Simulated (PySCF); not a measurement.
[closo-2-(Me)B11H10]2-, CH13B11 (charge -2).
Geometry (PBE0-D3(BJ)/def2-SVP, Å), atoms numbered from 1 in this order:
```
atom  x, y, z in Å
B1     2.1809    0.1192    0.0825
B2    -0.4437    0.8474   -1.0451
B3     1.0247    1.4470   -0.2294
B4    -0.4887    1.2611    0.6963
B5     1.1984   -1.1487    0.8900
B6     1.5914   -1.3278   -0.7295
B7    -0.1281   -1.0587   -0.5889
B8    -0.4618   -0.4319    1.2795
B9     1.2230    0.1467   -1.4357
B10    1.0131    0.5643    1.3616
B11   -1.4371   -0.0425   -0.0273
H12    3.3745    0.3434    0.2174
H13   -0.9194    1.4227   -2.0141
H14    1.4552    2.5703   -0.4357
H15   -1.0359    2.2196    1.2222
H16    1.5109   -1.9955    1.7140
H17    2.1637   -2.2721   -1.2432
H18   -0.6741   -2.0132   -1.1226
H19   -0.9413   -0.9356    2.2861
H20    1.5547    0.4106   -2.5821
H21    1.4398    0.9784    2.4279
C22   -3.0212   -0.2550   -0.1670
H23   -3.5595    0.5931    0.2964
H24   -3.3764   -1.1728    0.3383
H25   -3.3530   -0.3064   -1.2211
```

Probes without a nucleus sit at each ring's centroid and 1 Å off its mean plane on both sides; NICS is minus the shielding there, NICSzz its component along the normal. Level: GIAO KT2/pcSseg-1 (PySCF, non-relativistic, gas phase) on the PBE0-D3(BJ)/def2-SVP geometry, one conformer.

Ring bond lengths (Å): B1–B3 1.788, B3–B9 1.785, B9–B1 1.795; B1–B3 1.788, B3–B10 1.820, B10–B1 1.788; B1–B5 1.796, B5–B6 1.676, B6–B1 1.761; B1–B5 1.796, B5–B10 1.786, B10–B1 1.788; B1–B6 1.761, B6–B9 1.676, B9–B1 1.795; B2–B3 1.784, B3–B4 1.784, B4–B2 1.790.

**Question.** Give the NICS values of each ring in ppm.

**Answer.** 
```csv
ring,type,NICS(0),"NICS(1), two faces","NICS(1)zz, two faces",rms pucker (Å),"centre to ring atoms, mean (Å)"
B1–B3–B9,3-membered ring with 3 B,-45.3,-11.0 / -25.8,-27.3 / -27.9,0.00,1.03
B1–B3–B10,3-membered ring with 3 B,-44.9,-25.9 / -11.1,-29.1 / -27.1,0.00,1.04
B1–B5–B6,3-membered ring with 3 B,-44.0,-26.1 / -9.9,-18.6 / -24.3,0.00,1.01
B1–B5–B10,3-membered ring with 3 B,-45.3,-11.1 / -25.9,-27.5 / -28.2,0.00,1.03
B1–B6–B9,3-membered ring with 3 B,-44.0,-9.9 / -26.1,-24.3 / -18.2,0.00,1.01
B2–B3–B4,3-membered ring with 3 B,-44.8,-25.6 / -10.7,-26.9 / -26.1,0.00,1.03
```

**Question.** What can be read from them?

**Answer.** 
- B1–B3–B9: mean NICS(1)zz -27.6 ppm, shielded. B1, B3, B9 have four or more neighbours, and the NICS criterion for π rings isn't applied. NICS(0) lies 27 ppm below the mean NICS(1).
- B1–B3–B10: mean NICS(1)zz -28.1 ppm, shielded. B1, B3, B10 have four or more neighbours; no verdict on aromaticity is drawn. NICS(0) lies 26 ppm below the mean NICS(1).
- B1–B5–B6: mean NICS(1)zz -21.4 ppm, shielded. B1, B5, B6 have four or more neighbours; no verdict on aromaticity is drawn. The two faces differ by 5.7 ppm, so no symmetry operation interchanges them. NICS(0) lies 26 ppm below the mean NICS(1).
- B1–B5–B10: mean NICS(1)zz -27.8 ppm, shielded. B1, B5, B10 have four or more neighbours, so the value isn't read as a sign of a π ring current. NICS(0) lies 27 ppm below the mean NICS(1).
- B1–B6–B9: mean NICS(1)zz -21.2 ppm, shielded. B1, B6, B9 have four or more neighbours, so the value isn't read as a sign of a π ring current. The two faces differ by 6.1 ppm, so no symmetry operation interchanges them. NICS(0) lies 26 ppm below the mean NICS(1).
- B2–B3–B4: mean NICS(1)zz -26.5 ppm, shielded. B2, B3, B4 have four or more neighbours, and the NICS criterion for π rings isn't applied. NICS(0) lies 27 ppm below the mean NICS(1).

**Question.** At the second NICS(1) probe listed for ring B1–B5–B10, 1 Å off the ring, what do the in-plane components average?

**Answer.** The isotropic value is a third of the trace: (3 × -25.9 − (-28.2))/2 = -24.7 ppm.

**Question.** Give the inner angles of the rings.

**Answer.** 
- B1–B3–B9: B1 59.7°, B3 60.3°, B9 59.9°; sum 180.0° against 180° for a flat convex ring.
- B1–B3–B10: B1 61.2°, B3 59.4°, B10 59.4°; sum 180.0° against 180° for a flat convex ring.
- B1–B5–B6: B1 56.2°, B5 60.8°, B6 62.9°; sum 180.0° against 180° for a flat convex ring.
- B1–B5–B10: B1 59.8°, B5 59.9°, B10 60.3°; sum 180.0° against 180° for a flat convex ring.
- B1–B6–B9: B1 56.2°, B6 62.9°, B9 60.9°; sum 180.0° against 180° for a flat convex ring.
- B2–B3–B4: B2 59.9°, B3 60.3°, B4 59.9°; sum 180.0° against 180° for a flat convex ring.

**Question.** How shielded are the nuclei of the rings and their hydrogens (means over atoms taken as equivalent)?

**Answer.** 
```json
{"atoms": "B1", "environment": "boron bonded to 5 B and H", "σ isotropic (ppm)": "127.1", "principal values of the symmetric part, first atom (ppm)": "119.6, 127.5, 134.1"}
{"atoms": "B2 (×2)", "environment": "boron bonded to 5 B and H", "σ isotropic (ppm)": "123.5", "principal values of the symmetric part, first atom (ppm)": "91.3, 127.9, 152.2"}
{"atoms": "B3 (×2)", "environment": "boron bonded to 5 B and H", "σ isotropic (ppm)": "135.2", "principal values of the symmetric part, first atom (ppm)": "123.4, 125.9, 156.3"}
{"atoms": "B4", "environment": "boron bonded to 5 B and H", "σ isotropic (ppm)": "120.7", "principal values of the symmetric part, first atom (ppm)": "116.2, 118.1, 127.7"}
{"atoms": "B5 (×2)", "environment": "boron bonded to 5 B and H", "σ isotropic (ppm)": "125.5", "principal values of the symmetric part, first atom (ppm)": "91.6, 128.2, 157.9"}
{"atoms": "B6", "environment": "boron bonded to 4 B and H", "σ isotropic (ppm)": "106.6", "principal values of the symmetric part, first atom (ppm)": "82.5, 87.8, 149.6"}
{"atoms": "H12", "environment": "hydrogen on boron", "σ isotropic (ppm)": "30.32", "principal values of the symmetric part, first atom (ppm)": "24.9, 25.6, 40.5"}
{"atoms": "H13 (×2)", "environment": "hydrogen on boron", "σ isotropic (ppm)": "29.99", "principal values of the symmetric part, first atom (ppm)": "24.1, 26.9, 39.1"}
{"atoms": "H14 (×2)", "environment": "hydrogen on boron", "σ isotropic (ppm)": "30.64", "principal values of the symmetric part, first atom (ppm)": "25.8, 26.0, 40.1"}
{"atoms": "H15", "environment": "hydrogen on boron", "σ isotropic (ppm)": "29.97", "principal values of the symmetric part, first atom (ppm)": "24.7, 25.9, 39.3"}
{"atoms": "H16 (×2)", "environment": "hydrogen on boron", "σ isotropic (ppm)": "29.87", "principal values of the symmetric part, first atom (ppm)": "23.7, 26.4, 39.6"}
{"atoms": "H17", "environment": "hydrogen on boron", "σ isotropic (ppm)": "28.30", "principal values of the symmetric part, first atom (ppm)": "23.6, 26.9, 34.3"}
```

**Question.** How do the values depend on the level or the medium?

**Answer.** 
```
             level  NICS(0), B1–B3–B9  mean NICS(1)zz, B1–B3–B9  NICS(0), B1–B3–B10  mean NICS(1)zz, B1–B3–B10  NICS(0), B1–B5–B6  mean NICS(1)zz, B1–B5–B6
 KT2/pcSseg-1, gas              -45.3                     -27.6               -44.9                      -28.1              -44.0                     -21.4
PBE0/pcSseg-1, gas              -47.1                     -28.8               -46.6                      -29.5              -45.8                     -22.7
```

The geometry is the same throughout.

Wall-clock times with 25 atoms in the input: PBE0/pcSseg-1 NMR shielding, 4 min; KT2/pcSseg-1 NMR shielding, 5.1 min. They ran on one thread of Intel Xeon at 2.5 GHz. The times give a sense of scale, and aren't a controlled comparison. The hosts were shared, so the times are rough.
